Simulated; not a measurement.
Consider the cleavage of the Si–Si bond: `C=C(N)[SiH2][SiH3]` + `NC(=O)S` → `O=C(S)N[SiH3]` + `C=C(N)[SiH3]`.

Calculated with an electronic-structure code (gas phase, PBE0-D4/def2-TZVP geometries, no zero-point term in ΔE). CCSD(T)/CBS adds triple-zeta CCSD(T) − MP2 to the extrapolated MP2 energy (def2 sets, frozen cores). DFT in def2-TZVPP. Each species was taken in one conformer, which may not be the lowest.

`C=C(N)[SiH2][SiH3]`:

```xyz
14

C    -0.223   -1.544   -0.776
C     0.762   -0.791   -0.271
N     2.106   -1.101   -0.395
Si    0.358    0.705    0.793
Si   -1.815    1.472    0.408
H    -1.263   -1.306   -0.593
H    -0.022   -2.435   -1.366
H     2.749   -0.327   -0.387
H     2.341   -1.797   -1.087
H     1.332    1.787    0.456
H     0.560    0.389    2.235
H    -2.111    2.612    1.318
H    -1.961    1.935   -0.998
H    -2.814    0.399    0.662
```

`NC(=O)S`:

Z-matrix (Å, degrees):
```
N
C 1 1.357
H 1 1.003 2 121.6
H 1 1.007 2 115.9 3 155.6
O 2 1.202 1 124.3 3 -164.2
S 2 1.794 1 116.6 3 17.0
H 6 1.343 2 98.6 1 5.4
```

`O=C(S)N[SiH3]`:

Z-matrix (Å, degrees):
```
Si
N 1 1.761
H 1 1.479 2 110.9
H 1 1.485 2 103.4 3 -118.1
H 1 1.479 2 110.9 3 123.9
C 2 1.358 1 117.4 3 -61.9
H 2 1.005 1 123.2 3 118.1
S 6 1.785 2 119.1 1 180.0
O 6 1.208 2 122.0 1 -0.0
H 8 1.343 6 98.5 2 -0.1
```

`C=C(N)[SiH3]`:

Cartesian coordinates in Å:
```
C 0.189 -1.163 -1.018
C 0.087 -0.360 0.049
N 0.288 -0.783 1.354
Si -0.210 1.472 -0.209
H 0.091 -0.770 -2.021
H 0.390 -2.227 -0.922
H -0.221 -0.289 2.069
H 0.284 -1.782 1.499
H 0.987 2.266 0.175
H -1.337 1.920 0.658
H -0.545 1.715 -1.633
```

```json
{"species": "`C=C(N)[SiH2][SiH3]`", "r2SCAN-D4 energy (Eh)": "-715.27366"}
{"species": "`NC(=O)S`", "r2SCAN-D4 energy (Eh)": "-568.06901"}
{"species": "`O=C(S)N[SiH3]`", "r2SCAN-D4 energy (Eh)": "-858.76399"}
{"species": "`C=C(N)[SiH3]`", "r2SCAN-D4 energy (Eh)": "-424.59503"}
```

**Question.** Work out ΔE.

**Answer.** ΔE = (-858.76399) + (-424.59503) − (-715.27366) − (-568.06901) = -0.01635 Eh = -42.9 kJ/mol. CCSD(T)/CBS gives -52.4 kJ/mol.

Largest T1 diagnostic among the species: 0.015.

In def2-TZVPP, CCSD(T) changes the Hartree–Fock value by +14.2 kJ/mol (the triples alone add +1.7 kJ/mol) and MP2 changes it by +7.2 kJ/mol. From PBE to PBE0 (25 % exact exchange), in def2-TZVPP and without D4, ΔE moves by −5.3 kJ/mol.

Wall times of runs on species here (7 to 14 atoms): PBE0-D4/def2-TZVPP single point (4 runs), 2.1 to 3.5 s each; r2SCAN-D4/def2-TZVPP single point (4 runs), 3.5 to 5.5 s each; PBE0-D4/def2-TZVP relaxation (4 runs), 20 to 42 s each; PBE0-D4/def2-TZVP vibrational analysis (3 runs), 62 s to 3.7 min each; CCSD(T)/def2-TZVPP single point (4 runs), 36 s to 12 min each. They ran on 2 to 4 threads of various AMD EPYC and Arm Neoverse processors. The hosts were shared, and the program was a development build.
